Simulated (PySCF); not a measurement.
Cl2Sn, charge -1, doublet, at a GFN2-xTB geometry (such geometries of metal compounds can be far from the true shape) (a state made from the parent by changing its charge; the spin is typed, not shown lowest) (core potentials on Sn); B3LYP/def2-SVP, C-PCM(n-hexane) (PySCF).

Here is a job for PySCF.
```python
from pyscf import gto, scf, dft, solvent

mol = gto.Mole()
mol.atom = '''
    Sn    0.04214470   -0.03863836    0.63673556
    Cl    1.19748622    1.59142128   -0.92661554
    Cl   -1.32144123   -1.47777903   -0.94613609
'''
mol.basis = 'def2-svp'
mol.ecp = {'Sn': 'def2-svp'}
mol.charge = -1
mol.spin = 1
mol.verbose = 4
mol.build()

mf = dft.UKS(mol)
mf.xc = 'b3lyp'
mf = mf.PCM()
mf.with_solvent.method = 'C-PCM'
mf.with_solvent.eps = 1.8819
mf.kernel()
```

What the program printed (banner, timings and long lists left out):

```
PySCF version 2.14.0

[INPUT] verbose = 4
[INPUT] num. atoms = 3
[INPUT] num. electrons = 57
[INPUT] charge = -1
[INPUT] spin (= nelec alpha-beta = 2S) = 1
[INPUT] symmetry False subgroup None
[INPUT] Mole.unit = angstrom
[INPUT] Symbol           X                Y                Z      unit          X                Y                Z       unit  Magmom
[INPUT]  1 Sn     0.042144700000  -0.038638360000   0.636735560000 AA    0.079641940602  -0.073015918302   1.203255822172 Bohr   0.0
[INPUT]  2 Cl     1.197486220000   1.591421280000  -0.926615540000 AA    2.262920993741   3.007350368005  -1.751049593366 Bohr   0.0
[INPUT]  3 Cl    -1.321441230000  -1.477779030000  -0.946136090000 AA   -2.497162014408  -2.792597639325  -1.787938086667 Bohr   0.0

nuclear repulsion = 194.541999380796
number of shells = 26
number of NR pGTOs = 133
number of NR cGTOs = 62
basis = def2-svp
ecp = {'Sn': 'def2-svp'}

******** <class 'pyscf.solvent._attach_solvent.PCMUKS'> ********
method = PCMUKS
initial guess = minao
damping factor = 0
level_shift factor = 0
DIIS = <class 'pyscf.scf.diis.CDIIS'>
diis_start_cycle = 1
diis_space = 8
diis_damp = 0
SCF conv_tol = 1e-09
SCF conv_tol_grad = None
SCF max_cycles = 50
direct_scf = True
direct_scf_tol = 1e-13
number electrons alpha = 29  beta = 28
XC library pyscf.dft.libxc version 7.1.2
    S. Lehtola, C. Steigemann, M. J. T. Oliveira, and M. A. L. Marques,  SoftwareX 7, 1–5 (2018)
XC functionals = b3lyp
    P. J. Stephens, F. J. Devlin, C. F. Chabalowski, and M. J. Frisch,  J. Phys. Chem. 98, 11623 (1994)
radial grids:
    Treutler-Ahlrichs [JCP 102, 346 (1995); DOI:10.1063/1.469408] (M4) radial grids

becke partition: Becke, JCP 88, 2547 (1988); DOI:10.1063/1.454033
pruning grids: <function nwchem_prune>
grids dens level: 3
symmetrized grids: False
atomic radii adjust function: <function treutler_atomic_radii_adjust>
small_rho_cutoff = 0
******** <class 'pyscf.solvent.pcm.PCM'> (In testing) ********

WARN: PCM is an experimental feature. It is still in testing.
Features and APIs may be changed in the future.

lebedev_order = 29 (302 grids per sphere)
eps = 1.8819
frozen = False
Set gradient conv threshold to 3.16228e-05
tot grids = 59720
PCM E_diel = -0.103867072561263
Solvent Energy = -0.103867072561263
init E= -1112.05046900029

PCM E_diel = -0.118241130229215
Solvent Energy = -0.118241130229215
cycle= 1 E= -1132.54970166509  delta_E= -20.5  |g|= 1.95  |ddm|= 5.13
PCM E_diel = -0.0678429316581135
Solvent Energy = -0.0678429316581135
cycle= 2 E= -1131.89388915742  delta_E= 0.656  |g|=  2.7  |ddm|=  5.7
PCM E_diel = -0.0441825876869053
Solvent Energy = -0.0441825876869053
cycle= 3 E= -1134.62186301399  delta_E= -2.73  |g|= 0.297  |ddm|= 3.38
PCM E_diel = -0.0387526367204169
Solvent Energy = -0.0387526367204169
cycle= 4 E= -1134.67250760864  delta_E= -0.0506  |g|= 0.212  |ddm|= 0.931
PCM E_diel = -0.0390078065878117
Solvent Energy = -0.0390078065878117
cycle= 5 E= -1134.7026636722  delta_E= -0.0302  |g|= 0.0219  |ddm|= 0.288
PCM E_diel = -0.0388934866026001
Solvent Energy = -0.0388934866026001
cycle= 6 E= -1134.7029549675  delta_E= -0.000291  |g|= 0.00514  |ddm|= 0.0492
PCM E_diel = -0.0389534629748793
Solvent Energy = -0.0389534629748793
cycle= 7 E= -1134.70297217572  delta_E= -1.72e-05  |g|= 0.00133  |ddm|= 0.00805
PCM E_diel = -0.038940135208598
Solvent Energy = -0.038940135208598
cycle= 8 E= -1134.70297372067  delta_E= -1.54e-06  |g|= 0.000199  |ddm|= 0.00288
PCM E_diel = -0.0389424063487785
Solvent Energy = -0.0389424063487785
cycle= 9 E= -1134.70297377144  delta_E= -5.08e-08  |g|= 6.36e-05  |ddm|= 0.000636
PCM E_diel = -0.0389414705030715
Solvent Energy = -0.0389414705030715
cycle= 10 E= -1134.70297377515  delta_E= -3.71e-09  |g|= 9.42e-06  |ddm|= 0.000141
PCM E_diel = -0.0389414424090674
Solvent Energy = -0.0389414424090674
cycle= 11 E= -1134.70297377525  delta_E= -9.69e-11  |g|= 4.06e-06  |ddm|= 2.85e-05
PCM E_diel = -0.0389415013651444
Solvent Energy = -0.0389415013651444
Extra cycle  E= -1134.70297377526  delta_E= -6.82e-12  |g|= 3.7e-06  |ddm|= 1.21e-05
converged SCF energy = -1134.70297377526  <S^2> = 0.75207628  2S+1 = 2.0020752
```
